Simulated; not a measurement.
Hs+, 107 electrons, occupied as [Rn] 5f14 6d5 7s2. All-electron calculation, Dirac Kohn-Sham, AM05, spin-unpolarised, spherical densities, point nucleus; open shells fill j = l - 1/2 first. Program: a radial shooting solver on a logarithmic mesh with Libxc functionals.

Unscreened Slater integrals over Kohn-Sham orbitals (cm^-1). Large and small components are both included. Empty in this configuration: 7p1/2.

integral,value
"F0(6d5/2,6d5/2)",97636
"F2(6d5/2,6d5/2)",51192
"F4(6d5/2,6d5/2)",33899
"F0(6d5/2,6d3/2)",101070
"F2(6d5/2,6d3/2)",52888
"G2(6d5/2,6d3/2)",52636
"G4(6d5/2,6d3/2)",34924
"F0(6d5/2,7s1/2)",83639
"G2(6d5/2,7s1/2)",32909
"F0(6d5/2,5f7/2)",123840
"F2(6d5/2,5f7/2)",34800
"F4(6d5/2,5f7/2)",17002
"G1(6d5/2,5f7/2)",12715
"G3(6d5/2,5f7/2)",10942
"G5(6d5/2,5f7/2)",8672.9
"F0(6d5/2,7p1/2)",72462
"G3(6d5/2,7p1/2)",18176
"F0(6d3/2,6d3/2)",104940
"F2(6d3/2,6d3/2)",55218
"F0(6d3/2,7s1/2)",85473
"G2(6d3/2,7s1/2)",29851
"F0(6d3/2,5f7/2)",131850
"F2(6d3/2,5f7/2)",39902
"G3(6d3/2,5f7/2)",13645
"G5(6d3/2,5f7/2)",10715
"F0(6d3/2,7p1/2)",73577
"G1(6d3/2,7p1/2)",22548
"F0(7s1/2,7s1/2)",75926
"F0(7s1/2,5f7/2)",96659
"G3(7s1/2,5f7/2)",4352.8
"F0(7s1/2,7p1/2)",67808
"G1(7s1/2,7p1/2)",44406
"F0(5f7/2,5f7/2)",243650
"F2(5f7/2,5f7/2)",123190
"F4(5f7/2,5f7/2)",81638
"F6(5f7/2,5f7/2)",60460
"F0(5f7/2,7p1/2)",80317
"G4(5f7/2,7p1/2)",2668.1
"F0(7p1/2,7p1/2)",62148

Run time: the calculation behind this took 0.27 s of wall time on one thread (processor not recorded).
